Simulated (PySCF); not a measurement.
## Dipole response of Fm(57+) (fermium, charge +57)

[Kr] 4d7, high-spin 4F determinant. All numbers are calculated (PySCF 2.14, the spin-free X2C one-electron Hamiltonian (Gaussian nucleus), in an uncontracted even-tempered set (18 s from 8.3 bohr⁻², ratio 2.5; 14 p from 11 bohr⁻², ratio 2.5; 8 d from 11 bohr⁻², ratio 2.5; 4 f from 50 bohr⁻², ratio 2.7; 3 g from 75 bohr⁻², ratio 2.7)). Coupled (time-dependent) response in atomic units; α is the mean over directions.

```csv
method,mean α (bohr³),C₆ (like pair),S(−4)
PBE0,0.006462,0.0009956,1.228e-05
```

S(−4) is the Cauchy moment in α(ω) = α(0) + S(−4) ω² + …

Spin-orbit coupling is absent.

α(iu) at PBE0:

```tsv
u (hartree)	α(iu) (bohr³)
0	0.006462
3.00	0.006354
6.00	0.006061
12.0	0.005201
18.0	0.004341
24.0	0.003640
30.0	0.003099
45.0	0.002219
60.0	0.001711
90.0	0.001160
150	0.0006847
```

A single London oscillator, α(iu) = α/(1 + u²/ω²), gives C₆ = (3/4) ω α². Matching the computed C₆ needs ω = 4 × 0.0009956 / (3 × 0.006462²) = 31.8 hartree.

For an ion, C₆ is the dispersion term alone; charge-induced terms of lower order in 1/R come first.

Spin-orbit coupling is strong in this species (close to jj coupling), so the high-spin LS determinant is a model state, not a physical level.
